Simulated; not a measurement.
Results of a calculation; reference values are marked as such.
Species: Po+. Configuration: [Hg] 6p3.

Code: a radial shooting solver on a logarithmic mesh with Libxc functionals. Model: Dirac Kohn-Sham, PBE, spin-unpolarised, spherical densities, point nucleus; open shells fill j = l - 1/2 first.

Energy parts (eV):
part                       energy
total                  -605385.50
kinetic                 711605.87
electron-nucleus      -1537298.56
Hartree                 231379.44
exchange-correlation    -11072.24

Orbitals (lengths in bohr, moments of r in powers of bohr; r(90%) holds 90 % of the orbital's charge):
\begin{tabular}{lrrrrr}
orbital & occ. & eigenvalue (eV) & <1/r> & r(90%) & <r^2> \\ \hline
1s1/2 & 2 & -93122.12 & 105.4 & 0.0285 & 0.0003352 \\
2s1/2 & 2 & -16797.02 & 26.16 & 0.102 & 0.005014 \\
2p1/2 & 2 & -16143.05 & 26.08 & 0.0887 & 0.003516 \\
2p3/2 & 4 & -13686.01 & 20.52 & 0.101 & 0.004695 \\
3s1/2 & 2 & -4081.768 & 9.581 & 0.248 & 0.03246 \\
3p1/2 & 2 & -3786.603 & 9.484 & 0.239 & 0.02944 \\
3p3/2 & 4 & -3234.550 & 8.026 & 0.263 & 0.03573 \\
3d3/2 & 4 & -2753.866 & 7.927 & 0.237 & 0.02715 \\
3d5/2 & 6 & -2637.335 & 7.608 & 0.243 & 0.02885 \\
4s1/2 & 2 & -955.1119 & 4.077 & 0.530 & 0.1545 \\
4p1/2 & 2 & -826.2808 & 3.965 & 0.538 & 0.1562 \\
4p3/2 & 4 & -689.3272 & 3.462 & 0.587 & 0.1866 \\
4d3/2 & 4 & -480.5593 & 3.269 & 0.607 & 0.1921 \\
4d5/2 & 6 & -455.0141 & 3.157 & 0.623 & 0.2024 \\
4f5/2 & 6 & -183.5268 & 2.836 & 0.672 & 0.2162 \\
4f7/2 & 8 & -177.5499 & 2.793 & 0.682 & 0.2223 \\
5s1/2 & 2 & -179.0124 & 1.719 & 1.15 & 0.7348 \\
5p1/2 & 2 & -133.7102 & 1.599 & 1.23 & 0.8320 \\
5p3/2 & 4 & -106.5792 & 1.414 & 1.36 & 1.010 \\
5d3/2 & 4 & -42.8828 & 1.144 & 1.72 & 1.529 \\
5d5/2 & 6 & -39.4421 & 1.101 & 1.78 & 1.638 \\
6s1/2 & 2 & -24.3406 & 0.6384 & 2.93 & 4.622 \\
6p1/2 & 2 & -14.5752 & 0.5270 & 3.58 & 6.695 \\
6p3/2 & 1 & -11.8277 & 0.4605 & 4.05 & 8.550 \\
\end{tabular}

The highest occupied level is 6p3/2 at -11.828 eV. The density falls to 0.001 e/bohr^3 at r = 4.29 bohr. Summed over all electrons, <r^2> = 61.32 bohr^2, which gives a Langevin (diamagnetic) susceptibility term of -48.6 x 10^-6 cm^3/mol.

Time and hardware: the calculation behind this took 0.18 s of wall time on one thread (processor not recorded).
